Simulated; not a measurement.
Abridged output of a molecular run:

```
Functional definition: HF
719 factors; integrals over basis functions are off by at most 1.1e-3 eV
mean field evaluation 1: about -22446.6211 eV, gradient 1.8e1 eV
mean field evaluation 2: about -22446.6281 eV, gradient 1.8e1 eV
mean field evaluation 4: about -22449.0985 eV, gradient 2.2e0 eV
mean field evaluation 8: about -22449.1846 eV, gradient 2.4e-1 eV
mean field evaluation 16: about -22448.5516 eV, gradient 4.2e0 eV
mean field -22449.19857965 eV, -824.9928311887 hartree, gradient 2.2e-6 eV, S^2 0.830720; 3 other end points of the search recorded, 0 dependent functions left out
12 core orbitals not correlated: weight in the atoms' cores, before any rotation towards them, 1.000 or more for the frozen orbitals, at most 0.000 for the correlated occupied ones
reference -22449.19857965 eV, -824.9928311887 hartree; 11, 10 occupied and 51, 52 virtual orbitals, 719 factors
second order -12.18043789 eV of doubles, -0.00000000 eV of singles
cycle   1  -12.70268846 eV  change   -5.2e-1 eV  update   9.9e-2
cycle   2  -13.13587254 eV  change   -4.3e-1 eV  update   3.8e-2
cycle   3  -13.25966263 eV  change   -1.2e-1 eV  update   2.3e-2
cycle   4  -13.27081435 eV  change   -1.1e-2 eV  update   1.1e-2
cycle   5  -13.27336655 eV  change   -2.6e-3 eV  update   4.4e-3
cycle   6  -13.27362187 eV  change   -2.6e-4 eV  update   1.9e-3
cycle   7  -13.27414202 eV  change   -5.2e-4 eV  update   6.3e-4
cycle   8  -13.27412897 eV  change    1.3e-5 eV  update   2.6e-4
cycle   9  -13.27398522 eV  change    1.4e-4 eV  update   1.2e-4
cycle  10  -13.27400911 eV  change   -2.4e-5 eV  update   5.4e-5
cycle  11  -13.27402598 eV  change   -1.7e-5 eV  update   2.7e-5
cycle  12  -13.27402846 eV  change   -2.5e-6 eV  update   1.2e-5
perturbative correction -0.48218701 eV, -0.0177200456 hartree
Total energy: -22462.95479511 eV, -825.4983627827 hartree
Checks for a lower state left out: cluster_reference
```

Its atoms:

Cartesian coordinates in Å:
```
C -0.387 1.340 -1.090
C -0.028 0.408 -0.409
Si 0.604 -1.048 0.449
Cl -0.941 -2.208 1.134
H -0.711 2.168 -1.678
H 1.463 -0.659 1.594
```

Question: Which basis set was used?
A. def2-TZVPPD
B. def2-SVPD
C. def2-SVP
D. cc-pV(Q+d)Z

Answer: C. It gives 74 functions.

Question: Write the keys of the input that set method, charge and spin (a neutral closed shell needs none for the last two).

Answer: 
```yaml
magnetization: {spin_polarized: true, initial_magnetization: 1}
correlation: {method: ccsd_t}
scf: {omitted_lower_state_checks: [cluster_reference]}
```

Wall times of runs on this molecule (6 atoms): CCSD(T)/def2-SVP single point, 9.5 s; CCSD(T)/def2-TZVPP single point, 3.6 min. They ran on 2 threads (processor not recorded). The program was a development build.
